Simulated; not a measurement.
Reactions of C$_{2}$H$_{7}$SSb, SMILES `C[CH](S)[SbH2]`.

Calculated with an electronic-structure code (gas phase, PBE0-D4/def2-TZVP geometries, no zero-point term in ΔE). CBS: MP2 limit from def2 TZ/QZ plus the TZ coupled-cluster correction, frozen cores. This one scheme is used for every species. DFT in def2-TZVPP. Triplets are unrestricted, without spin–orbit coupling. def2 core potentials past Kr. For Br, Mg, Sb outer-core shells are correlated without core-valence functions, which leaves a few kJ/mol of doubt a bond. Scalar relativity is left out up to krypton. Each species was taken in one conformer, which may not be the lowest.

```tsv
reaction	CCSD(T)/CBS(def2) (kJ/mol)
`C[CH](S)[SbH2]` + CH₃SH → `C[S][SbH2]` + `CCS`	-68
`C[CH](S)[SbH2]` + `COCOC` → `CO[CH2][SbH2]` + `COC(C)S`	24
`C[CH](S)[SbH2]` + `NB(F)[SiH2]Cl` → `CNB(F)[SiH2]Cl` + `S[CH2][SbH2]`	34
`C[CH](S)[SbH2]` + `[OH][Mg][Br]` → `C[O][Mg][Br]` + `S[CH2][SbH2]`	65
`C[CH](S)[SbH2]` + SiH₄ → `[SiH3][CH](S)[SbH2]` + CH₄	?
`C[CH](S)[SbH2]` → `[CH2]` (triplet) + `S[CH2][SbH2]`	441
`C[CH](S)[SbH2]` + `N[SiH](O)F` → `N[SiH](F)[O][SbH2]` + `CCS`	-36
`C[CH](S)[SbH2]` + NH₃ → `C[CH](N)[SbH2]` + H₂S	?
`C[CH](S)[SbH2]` + H₂ → `C[CH2][SbH2]` + H₂S	?
`C[CH](S)[SbH2]` + `C=N[SiH2]N` → `C=N[SiH2][SbH2]` + `CC(N)S`	63
```

(1) Fill in the missing values. (Estimate.)

Largest T1 diagnostic: 0.014, for `C=N[SiH2][SbH2]`.

Results:

(1) The program gave: `C[CH](S)[SbH2]` + SiH₄ → `[SiH3][CH](S)[SbH2]` + CH₄: -47.5 kJ/mol; `C[CH](S)[SbH2]` + NH₃ → `C[CH](N)[SbH2]` + H₂S: +30.4 kJ/mol; `C[CH](S)[SbH2]` + H₂ → `C[CH2][SbH2]` + H₂S: -67.2 kJ/mol.

Wall times of runs on species here (2 to 13 atoms): PBE0-D4/def2-TZVPP single point (26 runs), 0.05 to 6 s each on 2 to 4 threads, plus one NVIDIA H100 GPU for one of the runs; CCSD(T)/def2-TZVPP single point (26 runs), 0.1 s to 7.8 min each on 2 to 4 threads, plus one NVIDIA H100 GPU for 2 of the runs. They ran on various AMD EPYC, Arm Neoverse and Intel Xeon processors (where recorded). Some hosts and some GPUs were shared, and the program was a development build.
